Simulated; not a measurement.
Charge is removed step by step from the 2s1/2 level of Ba53+, starting from [He] 2s1. Level of theory: Dirac Kohn-Sham, PBEsol, spin-unpolarised, spherical densities, point nucleus (a radial shooting solver on a logarithmic mesh with Libxc functionals). At the starting occupation the eigenvalue is -10513.9 eV. Estimate the energy to remove one whole electron from this level, the eigenvalue at the end, and how far E(n) bends from a straight line.

Answer. Delta-SCF 10614.1 eV; final eigenvalue -10699.0 eV; the deviation from the straight line is -24.565 eV at 0.5 electron removed, the largest on the grid computed. Slater's transition state (half an electron removed) gives 10615.1 eV. Integrating minus the eigenvalue over the occupation (Janak's theorem) gives 10613.8 eV. The mean slope of the eigenvalue, de/dn, is 185 eV per electron. Ionisation energy of Ba53+ in the NIST Atomic Spectra Database: 10616.4 eV (theoretical).

Beside tabulated values, note that spin-unpolarised runs miss the spin-polarisation part of the exchange energy of open shells.

Cost: 9 timed runs behind this needed 0.03 to 0.04 s of wall time each (median 0.03 s), on one thread (processor not recorded).
